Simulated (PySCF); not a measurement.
The aim was a calculation of Na₂, charge +1, doublet, at a GFN2-xTB geometry (such geometries of metal compounds can be far from the true shape) (a state made from the parent by changing its charge; the spin is typed, not shown lowest) with PySCF with M06L/STO-3G.

PySCF was given this input:
```python
from pyscf import gto, scf, dft

mol = gto.Mole()
mol.atom = '''
    Na   -0.000000   -0.000000   -1.650642
    Na    0.000000    0.000000    1.650642
'''
mol.basis = 'sto-3g'
mol.charge = 1
mol.spin = 1
mol.verbose = 4
mol.build()

mf = dft.UKS(mol)
mf0 = mf
mf = mf0.density_fit(auxbasis='def2-universal-jkfit')
mf0.xc = 'm06l'
mf.kernel()
```

The log (banner, timings and long lists left out):

```
PySCF version 2.14.0

[INPUT] verbose = 4
[INPUT] num. atoms = 2
[INPUT] num. electrons = 21
[INPUT] charge = 1
[INPUT] spin (= nelec alpha-beta = 2S) = 1
[INPUT] symmetry False subgroup None
[INPUT] Mole.unit = angstrom
[INPUT] Symbol           X                Y                Z      unit          X                Y                Z       unit  Magmom
[INPUT]  1 Na     0.000000000000   0.000000000000  -1.650642000000 AA    0.000000000000   0.000000000000  -3.119261309704 Bohr   0.0
[INPUT]  2 Na     0.000000000000   0.000000000000   1.650642000000 AA    0.000000000000   0.000000000000   3.119261309704 Bohr   0.0

nuclear repulsion = 19.3956177418604
number of shells = 10
number of NR pGTOs = 54
number of NR cGTOs = 18
basis = sto-3g
ecp = {}

******** <class 'pyscf.df.df_jk.DFUKS'> ********
method = DFUKS
initial guess = minao
damping factor = 0
level_shift factor = 0
DIIS = <class 'pyscf.scf.diis.CDIIS'>
diis_start_cycle = 1
diis_space = 8
diis_damp = 0
SCF conv_tol = 1e-09
SCF conv_tol_grad = None
SCF max_cycles = 50
direct_scf = False
number electrons alpha = 11  beta = 10
XC library pyscf.dft.libxc version 7.1.2
    S. Lehtola, C. Steigemann, M. J. T. Oliveira, and M. A. L. Marques,  SoftwareX 7, 1–5 (2018)
XC functionals = LDA,VWN
    P. A. M. Dirac,  Math. Proc. Cambridge Philos. Soc. 26, 376 (1930)
    F. Bloch,  Z. Phys. 57, 545 (1929)
    S. H. Vosko, L. Wilk, and M. Nusair,  Can. J. Phys. 58, 1200 (1980)
radial grids:
    Treutler-Ahlrichs [JCP 102, 346 (1995); DOI:10.1063/1.469408] (M4) radial grids

becke partition: Becke, JCP 88, 2547 (1988); DOI:10.1063/1.454033
pruning grids: <function nwchem_prune>
grids dens level: 3
symmetrized grids: False
atomic radii adjust function: <function treutler_atomic_radii_adjust>
small_rho_cutoff = 0
Set gradient conv threshold to 3.16228e-05
tot grids = 36200
init E= -318.411217512732

cycle= 1 E= -318.56230787426  delta_E= -0.151  |g|= 0.261  |ddm|=  1.3
cycle= 2 E= -318.57150567837  delta_E= -0.0092  |g|= 0.199  |ddm|= 0.307
cycle= 3 E= -318.586370977873  delta_E= -0.0149  |g|= 0.00157  |ddm|= 0.137
cycle= 4 E= -318.58637223307  delta_E= -1.26e-06  |g|= 9.28e-05  |ddm|= 0.00271
cycle= 5 E= -318.586372245113  delta_E= -1.2e-08  |g|= 1.12e-05  |ddm|= 0.000435
cycle= 6 E= -318.586372245162  delta_E= -4.88e-11  |g|= 1.03e-07  |ddm|= 1.11e-05
Extra cycle  E= -318.586372245162  delta_E= -1.71e-13  |g|= 8.18e-08  |ddm|= 1.3e-07
converged SCF energy = -318.586372245162  <S^2> = 0.75014139  2S+1 = 2.0001414
```

**Question.** What went wrong, and how is it mended?

**Answer.** xc was set on the first object after density_fit() had made a second one. The run ends without an error, but with the wrong result: -318.58637 Eh against -320.27856 Eh for the correct M06L input, run without density fitting (1061.9 kcal/mol). Signs: functional in use LDA,VWN in place of m06l. Mend: set xc ahead of density_fit(), or leave out density fitting and set xc on the one object, as here:
```diff
 mf = dft.UKS(mol)
-mf0 = mf
-mf = mf0.density_fit(auxbasis='def2-universal-jkfit')
-mf0.xc = 'm06l'
+mf.xc = 'm06l'
 mf.kernel()
```
